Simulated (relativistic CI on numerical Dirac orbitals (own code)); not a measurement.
Calculated at this level of theory: Dirac-Coulomb-Breit CI, orbitals from a KLI potential per configuration, model QED, unscaled Slater integrals (own radial code, finite nucleus).

CI space (outside the closed core [Ne]): 3s, 3p, 3d, 4s, 4p, 4d, 4f, 5s, 5p, 5d, 5f, 5g, 6s, 6p, 6d, 7s, 7p. Levels of other configurations are missing.

At this charge energies of transitions that change n are usually good to better than 1 %, and those within a shell (Δn = 0) to a few per cent.

Outline of the computed level scheme of Th LXXX. Lowest level of each configuration: 3s ²S1/2 at 0.00 eV; 3p ²P°1/2 at 220.46 eV; 3d ²D3/2 at 1423.74 eV; 4s ²S1/2 at 5287.33 eV; 4p ²P°1/2 at 5377.61 eV; 4d ²D3/2 at 5863.07 eV; 4f ²F°5/2 at 5998.05 eV; 5s ²S1/2 at 7626.92 eV; 5p ²P°1/2 at 7671.91 eV.

Some strong electric-dipole decays among the lowest 15 levels: 4f ²F°7/2 → 3d ²D5/2 (5.8e+14 s⁻¹); 4f ²F°5/2 → 3d ²D3/2 (5.7e+14 s⁻¹); 4d ²D5/2 → 3p ²P°3/2 (2.8e+14 s⁻¹); 4d ²D3/2 → 3p ²P°1/2 (2.1e+14 s⁻¹); 4p ²P°1/2 → 3s ²S1/2 (1.7e+14 s⁻¹); 4s ²S1/2 → 3p ²P°3/2 (1.4e+14 s⁻¹); 5p ²P°1/2 → 3s ²S1/2 (9.0e+13 s⁻¹); 4p ²P°3/2 → 3s ²S1/2 (7.0e+13 s⁻¹).

Time and hardware: the calculation behind this took 1.4 s of wall time on one thread (processor not recorded).
